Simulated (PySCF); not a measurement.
Computed magnetic data of one metal complex (SC-NEVPT2 in the d shell, PySCF, with spin-orbit coupling):

```
T / K  χT / cm³ K mol⁻¹  μeff / μB
    2             0.486       1.97
    5             0.487       1.97
   10             0.487       1.97
   20             0.488       1.98
   30             0.489       1.98
   50             0.491       1.98
   75             0.493       1.99
  100             0.495       1.99
  150             0.500       2.00
  200             0.504       2.01
  250             0.509       2.02
  300             0.513       2.03
```

Powder magnetisation at 2 K: 0.21 μB at 0.5 T, 0.41 μB at 1 T, 0.73 μB at 2 T, 0.93 μB at 3 T, 1.09 μB at 5 T, 1.13 μB at 7 T.

**Question.** Which of these complexes, all computed at model or optimised geometries, gave the data?
A. [TiBr4]- (d1, tetrahedral)
B. [TiBr6]3- (d1, octahedral)
C. [Cu(H2O)6]2+ (d9, octahedral)
D. [Mo(NCH)4]3+ (d3, tetrahedral)

**Answer.** C. [Cu(H2O)6]2+ (d9, octahedral) has NEVPT2: 2S+1 = 2, 2.03 μB at 300 K, 1.97 μB at 10 K, 1.13 μB at 7 T. The others: [TiBr4]- (d1, tetrahedral) has NEVPT2: 2S+1 = 2, 1.78 μB at 300 K, 1.68 μB at 10 K, 0.95 μB at 7 T; [TiBr6]3- (d1, octahedral) has NEVPT2: 2S+1 = 2, 1.86 μB at 300 K, 0.41 μB at 10 K, 0.03 μB at 7 T; [Mo(NCH)4]3+ (d3, tetrahedral) has NEVPT2: 2S+1 = 2, 1.77 μB at 300 K, 1.67 μB at 10 K, 0.94 μB at 7 T.

The d shell alone is too small an active space for [Mo(NCH)4]3+ (an active orbital has only 0.69 squared overlap with the free ion's shell): its levels, fitted parameters, g values and moments show what this model gives and aren't sound predictions.

Time and hardware: 4 timed runs behind this (inputs of 5 to 19 atoms) took 15 to 88 s of wall time each, on one thread of various Arm Neoverse processors. The hosts were shared, so the times are rough.
